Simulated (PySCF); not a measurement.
PySCF job for H₇Si₃, SMILES [SiH3][SiH][SiH3], multiplicity 2, PBE/def2-TZVPD. Geometry optimised at B3LYP-D3(BJ)/def2-SVP. The isomer is the one that the SMILES or the coordinates give; other isomers of the formula were not compared.

```python
import numpy as np
from pyscf import gto, scf, dft, lo
from pyscf.data import radii
from pyscf.prop.polarizability import uks as pol

mol = gto.M(
    atom='''
    Si    1.97158495    0.14005236    0.39157923
    Si    0.00677471    0.04267284   -0.87641599
    Si   -1.98098592   -0.12051049    0.34836764
    H     2.24432534   -1.15125297    1.09607734
    H     1.82505243    1.21492484    1.41647052
    H     3.13786555    0.45589102   -0.48435828
    H     0.08470810   -0.95633947   -1.98848607
    H    -2.10845692   -1.44706288    1.02816070
    H    -3.15928142    0.06568717   -0.54839971
    H    -1.98744530    0.94714619    1.39110330
    ''',
    basis='def2-TZVPD',
    charge=0,
    spin=1,
    max_memory=1600,
    verbose=4,
)
mf = dft.UKS(mol, xc='pbe').density_fit(auxbasis='def2-universal-jkfit')
mf.grids.level = 3
mf.conv_tol = 1e-10
mf.max_cycle = 100
mf.kernel()
fine, coarse = mf.grids, dft.Grids(mol).set(level=1).build(with_non0tab=True)
for _ in range(3):  # follow internal instabilities
    mf.grids = coarse
    mo, _, stable, _ = mf.stability(return_status=True, nroots=4)
    mf.grids = fine
    if stable:
        break
    mf.kernel(mf.make_rdm1(mo, mf.mo_occ))
mf.analyze()

# [left out here: the lines that compute and print the populations, bond orders and multipoles]
```

It prints:

```
PySCF version 2.14.0

[INPUT] verbose = 4
[INPUT] num. atoms = 10
[INPUT] num. electrons = 49
[INPUT] charge = 0
[INPUT] spin (= nelec alpha-beta = 2S) = 1
[INPUT] symmetry False subgroup None
[INPUT] Mole.unit = angstrom
[INPUT] Symbol           X                Y                Z      unit          X                Y                Z       unit  Magmom
[INPUT]  1 Si     1.971584950000   0.140052360000   0.391579230000 AA    3.725755586814   0.264660603499   0.739977500768 Bohr   0.0
[INPUT]  2 Si     0.006774710000   0.042672840000  -0.876415990000 AA    0.012802346473   0.080639980557  -1.656186192290 Bohr   0.0
[INPUT]  3 Si    -1.980985920000  -0.120510490000   0.348367640000 AA   -3.743520845420  -0.227731821237   0.658319430261 Bohr   0.0
[INPUT]  4 H      2.244325340000  -1.151252970000   1.096077340000 AA    4.241160227021  -2.175552813392   2.071285983942 Bohr   0.0
[INPUT]  5 H      1.825052430000   1.214924840000   1.416470520000 AA    3.448849255672   2.295875209531   2.676741346320 Bohr   0.0
[INPUT]  6 H      3.137865550000   0.455891020000  -0.484358280000 AA    5.929706505208   0.861509170449  -0.915304495365 Bohr   0.0
[INPUT]  7 H      0.084708100000  -0.956339470000  -1.988486070000 AA    0.160075109532  -1.807219680412  -3.757694074813 Bohr   0.0
[INPUT]  8 H     -2.108456920000  -1.447062880000   1.028160700000 AA   -3.984406124244  -2.734552528224   1.942942135041 Bohr   0.0
[INPUT]  9 H     -3.159281420000   0.065687170000  -0.548399710000 AA   -5.970176634227   0.124130761198  -1.036325258691 Bohr   0.0
[INPUT] 10 H     -1.987445300000   0.947146190000   1.391103300000 AA   -3.755727304554   1.789846899025   2.628804247979 Bohr   0.0

nuclear repulsion = 180.88722593782
number of shells = 80
number of NR pGTOs = 284
number of NR cGTOs = 192
basis = def2-TZVPD
ecp = {}


[settings echo left out]
init E= -871.925423475035
  alpha nocc = 25  HOMO = -0.184257319107532  LUMO = -0.0674266870312881
  beta  nocc = 24  HOMO = -0.289938100609184  LUMO = -0.184257319107534

WARN: HOMO -0.184257319107532 >= LUMO -0.184257319107534

cycle= 1 E= -872.179895956769  delta_E= -0.254  |g|= 0.154  |ddm|= 1.59
  alpha nocc = 25  HOMO = -0.193120140440955  LUMO = -0.0324633874854996
  beta  nocc = 24  HOMO = -0.249530659667853  LUMO = -0.145905998971617
  HOMO = -0.193120140441  LUMO = -0.145905998972  gap/eV = 1.28476
cycle= 2 E= -872.186390763169  delta_E= -0.00649  |g|= 0.0927  |ddm|= 0.282
  alpha nocc = 25  HOMO = -0.181837069720501  LUMO = -0.0372734135593262
  beta  nocc = 24  HOMO = -0.251229009368473  LUMO = -0.132831306974122
  HOMO = -0.181837069721  LUMO = -0.132831306974  gap/eV = 1.33351
cycle= 3 E= -872.190094674542  delta_E= -0.0037  |g|= 0.0408  |ddm|= 0.131
  alpha nocc = 25  HOMO = -0.19098110434177  LUMO = -0.0402418531425877
  beta  nocc = 24  HOMO = -0.256902736876958  LUMO = -0.139934459594073
  HOMO = -0.190981104342  LUMO = -0.139934459594  gap/eV = 1.38905
cycle= 4 E= -872.191496905859  delta_E= -0.0014  |g|= 0.0038  |ddm|= 0.0529
  alpha nocc = 25  HOMO = -0.191385796865468  LUMO = -0.0402553821004972
  beta  nocc = 24  HOMO = -0.256851162690831  LUMO = -0.138776756245896
  HOMO = -0.191385796865  LUMO = -0.138776756246  gap/eV = 1.43156
cycle= 5 E= -872.19150802027  delta_E= -1.11e-05  |g|= 0.00108  |ddm|= 0.00588
  alpha nocc = 25  HOMO = -0.191186377540641  LUMO = -0.0401296983112474
  beta  nocc = 24  HOMO = -0.256688462460648  LUMO = -0.138344137096103
  HOMO = -0.191186377541  LUMO = -0.138344137096  gap/eV = 1.43791
cycle= 6 E= -872.191508952665  delta_E= -9.32e-07  |g|= 0.000463  |ddm|= 0.00188
  alpha nocc = 25  HOMO = -0.191230270688523  LUMO = -0.0401577600534537
  beta  nocc = 24  HOMO = -0.256722623743272  LUMO = -0.138349630993851
  HOMO = -0.191230270689  LUMO = -0.138349630994  gap/eV = 1.43896
cycle= 7 E= -872.191509128356  delta_E= -1.76e-07  |g|= 0.000185  |ddm|= 0.000613
  alpha nocc = 25  HOMO = -0.191227349791454  LUMO = -0.0401378057189294
  beta  nocc = 24  HOMO = -0.256699553763797  LUMO = -0.138336433807762
  HOMO = -0.191227349791  LUMO = -0.138336433808  gap/eV = 1.43924
cycle= 8 E= -872.191509157646  delta_E= -2.93e-08  |g|= 4.49e-05  |ddm|= 0.000232
  alpha nocc = 25  HOMO = -0.191233373094986  LUMO = -0.040145723929081
  beta  nocc = 24  HOMO = -0.256710159594212  LUMO = -0.138341712131865
  HOMO = -0.191233373095  LUMO = -0.138341712132  gap/eV = 1.43926
cycle= 9 E= -872.191509159365  delta_E= -1.72e-09  |g|= 1.24e-05  |ddm|= 7.23e-05
  alpha nocc = 25  HOMO = -0.191232930222517  LUMO = -0.0401446718545788
  beta  nocc = 24  HOMO = -0.256708893402555  LUMO = -0.138341251049518
  HOMO = -0.191232930223  LUMO = -0.13834125105  gap/eV = 1.43926
cycle= 10 E= -872.191509159468  delta_E= -1.03e-10  |g|= 6.76e-06  |ddm|= 2.82e-05
  alpha nocc = 25  HOMO = -0.191232625186368  LUMO = -0.0401445351341181
  beta  nocc = 24  HOMO = -0.256708723379335  LUMO = -0.138340997088138
  HOMO = -0.191232625186  LUMO = -0.138340997088  gap/eV = 1.43925
[...]
pop of  1 Si 4dyz      0.00041 | 0.00055
pop of  1 Si 4dz^2     0.00080 | 0.00078
pop of  1 Si 4dxz      0.00026 | 0.00032
pop of  1 Si 4dx2-y2    0.00039 | 0.00039
pop of  1 Si 5dxy      0.00010 | 0.00008
pop of  1 Si 5dyz      0.00024 | 0.00011
pop of  1 Si 5dz^2     0.00012 | 0.00008
pop of  1 Si 5dxz      0.00006 | 0.00007
pop of  1 Si 5dx2-y2    0.00010 | 0.00008
pop of  1 Si 4f-3      0.00022 | 0.00012
pop of  1 Si 4f-2      0.00002 | 0.00010
pop of  1 Si 4f-1      0.00010 | 0.00016
pop of  1 Si 4f+0      0.00010 | 0.00007
pop of  1 Si 4f+1      0.00003 | 0.00004
pop of  1 Si 4f+2      0.00065 | 0.00066
pop of  1 Si 4f+3      0.00010 | 0.00037
pop of  2 Si 1s        0.99999 | 0.99999
pop of  2 Si 2s        0.99978 | 0.99978
pop of  2 Si 3s        0.56524 | 0.56749
pop of  2 Si 4s        0.00169 | 0.00156
pop of  2 Si 5s        0.00017 | 0.00013
pop of  2 Si 6s        0.00008 | 0.00005
pop of  2 Si 2px       0.99989 | 0.99989
pop of  2 Si 2py       0.99989 | 0.99989
pop of  2 Si 2pz       0.99989 | 0.99989
pop of  2 Si 3px       0.44155 | 0.43696
pop of  2 Si 3py       0.43498 | 0.43797
pop of  2 Si 3pz       0.43301 | 0.43770
pop of  2 Si 4px       0.00249 | 0.00264
pop of  2 Si 4py       0.00288 | 0.00284
pop of  2 Si 4pz       0.00296 | 0.00295
pop of  2 Si 5px       0.00017 | 0.00015
pop of  2 Si 5py       0.00027 | 0.00020
pop of  2 Si 5pz       0.00022 | 0.00020
pop of  2 Si 6px       0.00003 | 0.00003
pop of  2 Si 6py       0.00004 | 0.00003
pop of  2 Si 6pz       0.00003 | 0.00003
pop of  2 Si 3dxy      0.00120 | 0.00022
pop of  2 Si 3dyz      0.00372 | 0.00279
pop of  2 Si 3dz^2     0.00055 | 0.00034
pop of  2 Si 3dxz      0.00316 | 0.00320
pop of  2 Si 3dx2-y2    0.00346 | 0.00308
pop of  2 Si 4dxy      0.00021 | 0.00018
pop of  2 Si 4dyz      0.00085 | 0.00084
pop of  2 Si 4dz^2     0.00031 | 0.00031
pop of  2 Si 4dxz      0.00072 | 0.00076
pop of  2 Si 4dx2-y2    0.00077 | 0.00076
pop of  2 Si 5dxy      0.00010 | 0.00004
pop of  2 Si 5dyz      0.00036 | 0.00019
pop of  2 Si 5dz^2     0.00004 | 0.00004
pop of  2 Si 5dxz      0.00019 | 0.00016
pop of  2 Si 5dx2-y2    0.00027 | 0.00018
pop of  2 Si 4f-3      0.00013 | 0.00009
pop of  2 Si 4f-2      0.00003 | 0.00002
pop of  2 Si 4f-1      0.00008 | 0.00007
pop of  2 Si 4f+0      0.00007 | 0.00003
pop of  2 Si 4f+1      0.00006 | 0.00005
pop of  2 Si 4f+2      0.00090 | 0.00096
pop of  2 Si 4f+3      0.00005 | 0.00003
pop of  3 H 1s        0.54544 | 0.50597
pop of  3 H 2s        0.00167 | 0.00148
pop of  3 H 3s        0.00047 | 0.00018
pop of  3 H 2px       0.00021 | 0.00020
pop of  3 H 2py       0.00106 | 0.00090
pop of  3 H 2pz       0.00036 | 0.00041
pop of  3 H 3px       0.00029 | 0.00034
pop of  3 H 3py       0.00036 | 0.00023
pop of  3 H 3pz       0.00034 | 0.00030
pop of  4 H 1s        0.52480 | 0.52594
pop of  4 H 2s        0.00150 | 0.00148
pop of  4 H 3s        0.00022 | 0.00022
pop of  4 H 2px       0.00011 | 0.00007
pop of  4 H 2py       0.00073 | 0.00071
pop of  4 H 2pz       0.00070 | 0.00070
pop of  4 H 3px       0.00040 | 0.00035
pop of  4 H 3py       0.00029 | 0.00030
pop of  4 H 3pz       0.00026 | 0.00024
pop of  5 H 1s        0.52514 | 0.52347
pop of  5 H 2s        0.00155 | 0.00153
pop of  5 H 3s        0.00024 | 0.00020
pop of  5 H 2px       0.00086 | 0.00085
pop of  5 H 2py       0.00018 | 0.00017
pop of  5 H 2pz       0.00051 | 0.00044
pop of  5 H 3px       0.00028 | 0.00019
pop of  5 H 3py       0.00034 | 0.00033
pop of  5 H 3pz       0.00038 | 0.00038
pop of  6 H 1s        0.51117 | 0.52228
pop of  6 H 2s        0.00146 | 0.00146
pop of  6 H 3s        0.00021 | 0.00015
pop of  6 H 2px       0.00011 | 0.00009
pop of  6 H 2py       0.00043 | 0.00058
pop of  6 H 2pz       0.00083 | 0.00073
pop of  6 H 3px       0.00045 | 0.00042
pop of  6 H 3py       0.00024 | 0.00027
pop of  6 H 3pz       0.00007 | 0.00009
pop of  7 H 1s        0.54531 | 0.50604
pop of  7 H 2s        0.00167 | 0.00148
pop of  7 H 3s        0.00047 | 0.00018
pop of  7 H 2px       0.00020 | 0.00015
pop of  7 H 2py       0.00109 | 0.00097
pop of  7 H 2pz       0.00035 | 0.00039
pop of  7 H 3px       0.00029 | 0.00035
pop of  7 H 3py       0.00036 | 0.00021
pop of  7 H 3pz       0.00034 | 0.00031
pop of  8 H 1s        0.52529 | 0.52338
pop of  8 H 2s        0.00155 | 0.00153
pop of  8 H 3s        0.00024 | 0.00020
pop of  8 H 2px       0.00088 | 0.00087
pop of  8 H 2py       0.00014 | 0.00013
pop of  8 H 2pz       0.00053 | 0.00046
pop of  8 H 3px       0.00028 | 0.00018
pop of  8 H 3py       0.00034 | 0.00034
pop of  8 H 3pz       0.00038 | 0.00037
pop of  9 H 1s        0.52474 | 0.52601
pop of  9 H 2s        0.00150 | 0.00148
pop of  9 H 3s        0.00022 | 0.00022
pop of  9 H 2px       0.00011 | 0.00007
pop of  9 H 2py       0.00071 | 0.00069
pop of  9 H 2pz       0.00071 | 0.00072
pop of  9 H 3px       0.00038 | 0.00033
pop of  9 H 3py       0.00031 | 0.00032
pop of  9 H 3pz       0.00025 | 0.00024
In total            25.00000 | 24.00000
 [note: PySCF takes these on meta-Lowdin orbitals]
 ** Mulliken atomic charges   ( Nelec_alpha | Nelec_beta ) **
charge of  0Si =      0.19284  (     6.90249      6.90467 )
charge of  1Si =      0.00794  (     7.46268      6.52938 )
charge of  2Si =      0.19280  (     6.90250      6.90469 )
charge of  3H =     -0.06023  (     0.55021      0.51002 )
charge of  4H =     -0.05900  (     0.52900      0.52999 )
charge of  5H =     -0.05704  (     0.52948      0.52756 )
charge of  6H =     -0.04105  (     0.51498      0.52607 )
charge of  7H =     -0.06017  (     0.55008      0.51009 )
charge of  8H =     -0.05711  (     0.52964      0.52746 )
charge of  9H =     -0.05900  (     0.52894      0.53006 )
Dipole moment(X, Y, Z, Debye):  0.00295, -0.04640, -0.03251
Mulliken charges [ 0.0733 -0.0553  0.0733 -0.0123 -0.0145 -0.0233  0.0088 -0.0121 -0.0232
 -0.0148] spin [ 6.400e-03  9.217e-01  6.500e-03  3.510e-02 -3.400e-03 -9.000e-04
  3.900e-03  3.490e-02 -7.000e-04 -3.400e-03]
lowdin charges [ 0.3178  0.2551  0.3179 -0.1203 -0.1182 -0.1255 -0.1629 -0.1203 -0.1255
 -0.1181] spin [ 0.1101  0.6709  0.1099  0.029  -0.0023 -0.001   0.0577  0.0289 -0.0009
 -0.0023]
meta_lowdin charges [ 0.1928  0.0079  0.1928 -0.0602 -0.059  -0.057  -0.041  -0.0602 -0.0571
 -0.059 ] spin [-0.0022  0.9333 -0.0022  0.0402 -0.001   0.0019 -0.0111  0.04    0.0022
 -0.0011]
bond order Si1-Si2: Mayer 0.922, Wiberg (Lowdin) 1.219
bond order Si1-Si3: Mayer 0.025, Wiberg (Lowdin) 0.208
bond order Si2-Si3: Mayer 0.923, Wiberg (Lowdin) 1.219
bond order Si1-H4: Mayer 0.914, Wiberg (Lowdin) 0.960
bond order Si2-H4: Mayer 0.043, Wiberg (Lowdin) 0.158
bond order Si1-H5: Mayer 0.931, Wiberg (Lowdin) 0.961
bond order Si2-H5: Mayer 0.028, Wiberg (Lowdin) 0.156
bond order H4-H5: Mayer 0.018, Wiberg (Lowdin) 0.126
bond order Si1-H6: Mayer 0.926, Wiberg (Lowdin) 0.968
bond order Si2-H6: Mayer 0.023, Wiberg (Lowdin) 0.154
bond order H4-H6: Mayer 0.021, Wiberg (Lowdin) 0.128
bond order H5-H6: Mayer 0.021, Wiberg (Lowdin) 0.126
bond order Si1-H7: Mayer 0.031, Wiberg (Lowdin) 0.170
bond order Si2-H7: Mayer 0.937, Wiberg (Lowdin) 1.055
bond order Si3-H7: Mayer 0.031, Wiberg (Lowdin) 0.170
bond order Si2-H8: Mayer 0.043, Wiberg (Lowdin) 0.158
bond order Si3-H8: Mayer 0.914, Wiberg (Lowdin) 0.960
bond order Si2-H9: Mayer 0.024, Wiberg (Lowdin) 0.154
bond order Si3-H9: Mayer 0.925, Wiberg (Lowdin) 0.968
bond order H8-H9: Mayer 0.021, Wiberg (Lowdin) 0.128
bond order Si2-H10: Mayer 0.028, Wiberg (Lowdin) 0.156
bond order Si3-H10: Mayer 0.931, Wiberg (Lowdin) 0.961
bond order H8-H10: Mayer 0.018, Wiberg (Lowdin) 0.126
bond order H9-H10: Mayer 0.021, Wiberg (Lowdin) 0.126
dipole / D [ 0.003  -0.0464 -0.0325] traceless quadrupole (Buckingham) / D A [[-0.2494 -0.0259 -0.0152]
 [-0.0259  0.1118  0.1861]
 [-0.0152  0.1861  0.1376]]
ESP charges [ 0.0447 -0.0206  0.0561 -0.0125 -0.0117 -0.014   0.005  -0.0147 -0.017
 -0.0152]
Isotropic polarizability 102.400601152
Polarizability anisotropy 44.1676460683
```

The run converged.

Cost: very roughly 6 core-minutes.
